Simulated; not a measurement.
Program: an electronic-structure code. Geometries: PBE0-D4/def2-TZVP. ΔE: electronic, gas phase. CCSD(T)/CBS is the MP2 limit (def2-TZVPP, def2-QZVPP) plus CCSD(T) − MP2 in def2-TZVPP, frozen cores. DFT in def2-TZVPP. B3LYP here is the variant with VWN-RPA as its local correlation; programs differ in this. Scalar relativity is left out up to krypton. Each species was taken in one conformer, which may not be the lowest.

Consider the redistribution: `F[CH2][ZnH]` + `O[SiH2][NH][AlH2]` → `O[SiH2][NH][ZnH]` + `F[CH2][AlH2]`.

| level | ΔE (kJ/mol) | difference from CCSD(T)/CBS |
| --- | --- | --- |
| B3LYP-D4 | 54.3 | 5.7 |
| ωB97M-V | 50.7 | 2.1 |
| PBE0 | 50.7 | 2.1 |
| HF/def2-TZVPP | 49.2 | 0.6 |
| CCSD/def2-TZVPP | 50.0 | 1.4 |
| CCSD(T)/def2-TZVPP | 50.1 | 1.5 |
| HF/def2-QZVPP | 48.6 | 0.0 |
| SCS-MP2/def2-QZVPP | 50.3 | 1.7 |
| HF/CBS(def2) | 48.5 | -0.1 |
| CCSD/CBS(def2) | 48.5 | -0.1 |
| CCSD(T)/CBS | 48.6 | 0 |

Largest T1 diagnostic among the species: 0.014.

Wall-clock times of runs on species here: PBE0-D4/def2-TZVP vibrational analysis (3 runs), 45 s to 2.3 min each. They ran on 2 threads of various AMD EPYC, Arm Neoverse and Intel Xeon processors. Shared hosts; development build.
